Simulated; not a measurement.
Bk IV, 94 electrons, occupied as [Rn] 5f8. All-electron calculation, Dirac Kohn-Sham, PBE, spin-unpolarised, spherical densities, point nucleus; open shells fill j = l - 1/2 first. Program: a radial shooting solver on a logarithmic mesh with Libxc functionals.

Unscreened Slater integrals over Kohn-Sham orbitals (cm^-1). Large and small components are both included.

integral          value
F0(5f7/2,5f7/2)  169090
F2(5f7/2,5f7/2)   83496
F4(5f7/2,5f7/2)   54310
F6(5f7/2,5f7/2)   39795
F0(5f7/2,5f5/2)  171360
F2(5f7/2,5f5/2)   84675
F4(5f7/2,5f5/2)   55110
G2(5f7/2,5f5/2)   84554
G4(5f7/2,5f5/2)   55046
G6(5f7/2,5f5/2)   40351
F0(5f7/2,6p3/2)  132360
F2(5f7/2,6p3/2)   57716
G2(5f7/2,6p3/2)   37136
G4(5f7/2,6p3/2)   27523
F0(5f7/2,6p1/2)  146990
G4(5f7/2,6p1/2)   37210
F0(5f5/2,5f5/2)  173730
F2(5f5/2,5f5/2)   85966
F4(5f5/2,5f5/2)   56002
F0(5f5/2,6p3/2)  133320
F2(5f5/2,6p3/2)   57190
G2(5f5/2,6p3/2)   35602
G4(5f5/2,6p3/2)   26568
F0(5f5/2,6p1/2)  148330
G2(5f5/2,6p1/2)   50175
F0(6p3/2,6p3/2)  116680
F2(6p3/2,6p3/2)   64016
F0(6p3/2,6p1/2)  124620
G2(6p3/2,6p1/2)   63346
F0(6p1/2,6p1/2)  135340

Timing: the calculation behind this took 0.29 s of wall time on one thread (processor not recorded).
